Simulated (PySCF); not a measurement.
**Structure elucidation problem**

Molecular formula: C5H10NPSi. Simulated spectra:

¹H NMR (600 MHz, computed): δ 5.02 (m, 1H), 3.99 (m, 1H), 1.59 (s, 3H), 1.53 (m, 1H), 1.22 (m, 2H), 0.66 (m, 1H), 0.51 (m, 1H).

¹³C{¹H} NMR (computed): δ 129.3 (C), 25.8 (CH2), 23.4 (CH3), 12.7 (CH), 8.5 (C).

Relativity neglected, one averaged value for each set of equivalent atoms, a single conformation, no solvent model. Shieldings: GIAO PBE0/pcSseg-1; coordinates at the GFN2-xTB level; PySCF 2.14.

Referencing at the same level of theory: TMS for ¹H and ¹³C.

Problem. Which of these isomers gave the spectra?
A. C#C[Si@](N)(P)C1CC1
B. C#C[Si@@](N)(P)C(=C)C
C. C/N=C/C#C[Si@@H](C)P
D. C[C@@]1(C#N)C[C@H]1[SiH2]P

Solution. D. 

1. 5 carbon signals for 5 carbons: no two carbons are equivalent.
2. Carbon types of the structure: 2 × C, 1 × CH, 1 × CH2, 1 × CH3, leaving 4 H on heteroatoms.
3. δC 129.3: nitrile carbon; this is the usual window of a C≡N carbon, which has no attached hydrogen.
4. δC 25.8, 12.7, 8.5: three-membered-ring carbon; carbons of three-membered rings are unusually shielded.
5. δC 23.4: methyl carbon; saturated and bonded to C and H only.
6. δH 5.02, 3.99: hydrogen on a silicon bonded to C, P.
7. δH 1.53, 0.66, 0.51: hydrogen on a three-membered-ring carbon; cyclopropane-type protons are shielded by the ring.

The others: C#C[Si@](N)(P)C1CC1 has carbons computed at 101.1, 94.3, 4.0, 3.7, 2.6, with a different DEPT pattern; C/N=C/C#C[Si@@H](C)P would give 5 signals for carbon-bound and other non-exchanging H, not 7; C#C[Si@@](N)(P)C(=C)C would give 5 signals for carbon-bound and other non-exchanging H, not 7.

Splittings by ³¹P in the carbon and heteronuclear signals aren't shown, as no couplings were computed. Shifts are as computed. Against solution values, carbons near 30 ppm lie about +3 ppm off and those near 130 ppm about +5 ppm. Of 1211 compounds with measured shifts, 218 miss one by over three times the rms of a fit or turn the order of signals round; such compounds aren't used in these exercises. No couplings were computed; multiplicities are counted from neighbouring protons, with m where these are inequivalent, close in shift, in a saturated or five-membered ring or joined by F or P, and br s for small geminal =CH2 splittings.

Cost: 4 timed runs behind this (PBE0/pcSseg-1 NMR shielding; inputs of 18 atoms) took 57 s to 2.9 min of wall time each, on one thread of Arm Neoverse N1 or Intel Xeon at 2.5 GHz. The hosts were shared with other jobs, which can slow a run.
